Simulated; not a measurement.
A set of 12 reactions (group exchange), with CCSD(T)/CBS values in kJ/mol:

| reaction | ΔE |
| --- | --- |
| `N[SiH](Cl)Cl` + `CCCF` → `CC[SiH](Cl)Cl` + `NCF` | 66.9 |
| `C=[CH][SnH2][CH]=C` + `COC=O` → `C=CC(=O)OC` + `C=[CH][SnH3]` | -9.7 |
| `F[SiH](Cl)[O][GeH3]` + `CC=S` → `CC(=S)[SiH](F)Cl` + `[OH][GeH3]` | 136.4 |
| `C[NH][GeH]([OH])[Cl]` + `CC(C)CCl` → `[OH][GeH]([Cl])[CH2]Cl` + `CNC(C)C` | 66.0 |
| `C/C=C/Cl` + `C#N` → `C/C=C/C#N` + HCl | -59.5 |
| `[F][Al]([F])[Cl]` + `C[SiH2]Cl` → `C[SiH](Cl)[Al]([F])[Cl]` + H–F | 171.5 |
| `C=[N][SnH]([CH3])[OH]` + `C=C(F)Br` → `[CH3][SnH]([OH])[Br]` + `C=NC(=C)F` | -165.1 |
| `C=C[SiH2]S[SiH](F)F` + `CF` → `FC[SiH](F)F` + `C=C[SiH2]S` | 91.6 |
| `CS[S][SnH3]` + `COC(C)=N` → `CO[C](=N)[SnH3]` + `CSSC` | 120.8 |
| `[F][SnH2][Br]` + `FC(F)(F)CC(F)(F)F` → `[F][SnH2][C](F)(F)F` + `FC(F)(F)CBr` | 193.7 |
| `CO[SiH](F)C#N` + CH₄ → `C[SiH](F)C#N` + CH₃OH | 112.6 |
| `O=[C]([AlH2])O[SiH3]` + `COB(C)F` → `COB(F)[CH2][AlH2]` + `O=CO[SiH3]` | -25.0 |

Computed with an electronic-structure code on PBE0-D4/def2-TZVP structures; ΔE is electronic, products minus reactants. CCSD(T)/CBS adds triple-zeta CCSD(T) − MP2 to the extrapolated MP2 energy (def2 sets, frozen cores). This one scheme is used for every species. Double bonds are as drawn, so ΔE can hold a change between cis and trans. DFT in def2-TZVPP. B3LYP here is the variant with VWN-RPA as its local correlation; programs differ in this. Elements past krypton have def2 core potentials. For Br, Ge, Sn outer-core shells are correlated without core-valence functions, which leaves a few kJ/mol of doubt a bond. Scalar relativity is left out up to krypton. Each species was taken in one conformer, which may not be the lowest.

Problem. Give the mean, mean absolute and largest difference (level minus CCSD(T)/CBS, kJ/mol) for: PBE-D4, r2SCAN-D4, PBE0-D4, ωB97X-V, B2PLYP, r2SCAN, PBE0, B3LYP, HF/def2-TZVPP, SCS-MP2/def2-TZVPP, CCSD(T)/def2-TZVPP, MP2/def2-QZVPP, SCS-MP2/def2-QZVPP, CCSD/CBS(def2). (Estimate.)

Solution. Computed: 
| level | mean | mean absolute | largest |
| --- | --- | --- | --- |
| PBE-D4 | -9.8 | 10.0 | -24.8 |
| r2SCAN-D4 | -3.5 | 4.1 | -14.6 |
| PBE0-D4 | -6.9 | 7.3 | -19.0 |
| ωB97X-V | -2.3 | 2.4 | -10.7 |
| B2PLYP | -1.0 | 4.1 | 9.5 |
| r2SCAN | -3.5 | 4.1 | -15.1 |
| PBE0 | -7.1 | 7.1 | -13.6 |
| B3LYP | -3.7 | 6.4 | -13.1 |
| HF/def2-TZVPP | 4.8 | 14.8 | 29.4 |
| SCS-MP2/def2-TZVPP | 1.9 | 3.8 | 12.1 |
| CCSD(T)/def2-TZVPP | -0.9 | 2.8 | 7.0 |
| MP2/def2-QZVPP | 2.1 | 3.2 | 8.2 |
| SCS-MP2/def2-QZVPP | 2.7 | 3.2 | 13.0 |
| CCSD/CBS(def2) | 0.9 | 2.3 | 4.9 |

The largest T1 diagnostic in the set is 0.016, for `O=[C]([AlH2])O[SiH3]` (customary mark 0.02).

CCSD(T)/CBS is a level of theory with its own doubt, and the functionals carry their triple-zeta basis error, so these figures describe this set and don't rank the functionals.

Wall times of runs on species here (2 to 16 atoms): PBE-D4/def2-TZVPP single point (48 runs), 0.2 to 12 s each on 2 to 4 threads, plus one NVIDIA H100 GPU for 2 of the runs; wB97X-V/def2-TZVPP single point (48 runs), 0.4 to 36 s each on 2 to 4 threads, plus one NVIDIA H100 GPU for 2 of the runs; MP2/def2-QZVPP single point (37 runs), 3.9 to 83 s each on 2 to 4 threads, plus one NVIDIA H100 GPU for 5 of the runs; PBE0-D4/def2-TZVP vibrational analysis (37 runs), 1.2 s to 9.3 min each on 2 to 4 threads, plus one NVIDIA H100 GPU for 2 of the runs. They ran on various AMD EPYC, Arm Neoverse and Intel Xeon processors (where recorded). Some hosts and some GPUs were shared with other jobs. The program was a development build.
